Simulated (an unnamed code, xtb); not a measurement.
## Ranking isomers of C5H4BrNO

9 gas-phase structures of C5H4BrNO, from a drawn sample of its isomers (lower ones may exist). Each was relaxed with GFN2-xTB; where two conformers were screened, the lower at r2SCAN-D4/def2-SVP is listed:

A. `N#CC1=C(Br)COC1`, a singlet
B. `C=Nc1coc(Br)c1`, a singlet
C. `O=Cc1c[nH]cc1Br`, a singlet
D. `N#CC1=COC[C@@H]1Br`, a singlet
E. `Br/C=C/c1cocn1`, a singlet
F. `C=Cc1nc(Br)co1`, a singlet
G. `[O-][n+]1cccc(Br)c1`, a singlet
H. `C=Cc1ocnc1Br`, a singlet
I. `[O-][n+]1ccccc1Br`, a singlet

Problem. Make a reasoned guess at their ranking by r2SCAN-D4/def2-SVP single-point energy.

Solution. Calculated order at r2SCAN-D4/def2-SVP: C (0.000), E (0.645), H (0.685), F (0.699), D (0.923), A (1.326), G (1.367), B (1.394), I (1.455) eV. Less than 1 kcal/mol parts E and H; H and F; A and G; G and B, so the order within those pairs means little.

Energies above the lowest of each column, in eV; the last columns are at PBE0-D3(BJ)/def2-SVP geometries and were run for some of them only (a dash: not run or not comparable):

```json
{"structure": "C", "GFN2-xTB": "0.000", "HF/STO-3G": "0.577", "r2SCAN-D4/def2-SVP": "0.000", "PBE0-D3(BJ)/def2-SVP": "0.000", "CCSD(T)/def2-SVP + ΔMP2/def2-TZVPP": "0.000"}
{"structure": "E", "GFN2-xTB": "0.099", "HF/STO-3G": "0.561", "r2SCAN-D4/def2-SVP": "0.645", "PBE0-D3(BJ)/def2-SVP": "0.700", "CCSD(T)/def2-SVP + ΔMP2/def2-TZVPP": "0.522"}
{"structure": "H", "GFN2-xTB": "0.152", "HF/STO-3G": "0.555", "r2SCAN-D4/def2-SVP": "0.685", "PBE0-D3(BJ)/def2-SVP": "0.746", "CCSD(T)/def2-SVP + ΔMP2/def2-TZVPP": "0.572"}
{"structure": "F", "GFN2-xTB": "0.155", "HF/STO-3G": "0.541", "r2SCAN-D4/def2-SVP": "0.699", "PBE0-D3(BJ)/def2-SVP": "0.775", "CCSD(T)/def2-SVP + ΔMP2/def2-TZVPP": "–"}
{"structure": "D", "GFN2-xTB": "0.919", "HF/STO-3G": "0.000", "r2SCAN-D4/def2-SVP": "0.923", "PBE0-D3(BJ)/def2-SVP": "–", "CCSD(T)/def2-SVP + ΔMP2/def2-TZVPP": "–"}
{"structure": "A", "GFN2-xTB": "1.199", "HF/STO-3G": "0.007", "r2SCAN-D4/def2-SVP": "1.326", "PBE0-D3(BJ)/def2-SVP": "–", "CCSD(T)/def2-SVP + ΔMP2/def2-TZVPP": "–"}
{"structure": "G", "GFN2-xTB": "1.034", "HF/STO-3G": "2.878", "r2SCAN-D4/def2-SVP": "1.367", "PBE0-D3(BJ)/def2-SVP": "–", "CCSD(T)/def2-SVP + ΔMP2/def2-TZVPP": "–"}
{"structure": "B", "GFN2-xTB": "0.600", "HF/STO-3G": "1.172", "r2SCAN-D4/def2-SVP": "1.394", "PBE0-D3(BJ)/def2-SVP": "–", "CCSD(T)/def2-SVP + ΔMP2/def2-TZVPP": "–"}
{"structure": "I", "GFN2-xTB": "1.113", "HF/STO-3G": "2.907", "r2SCAN-D4/def2-SVP": "1.455", "PBE0-D3(BJ)/def2-SVP": "–", "CCSD(T)/def2-SVP + ΔMP2/def2-TZVPP": "–"}
```

CCSD(T)/def2-SVP + ΔMP2/def2-TZVPP puts C lowest of those it was run on; HF/STO-3G picks D. Flexible structures stand in one conformer each, not always the lowest. Frequencies (GFN2-xTB) were run for C, E, H alone. ΔMP2 is the change of the MP2 energy from the smaller to the larger basis.

Over these structures GFN2-xTB departs from r2SCAN-D4/def2-SVP by 0.219 eV on average once a common shift is removed. The r2SCAN-D4/def2-SVP energy: about 0.72 s on a shared host (unnamed code).

Hardware for the timed runs behind this: 4 threads of AMD EPYC 9R45 (Zen 5). The machines were shared with other jobs. The unnamed code was a development build.
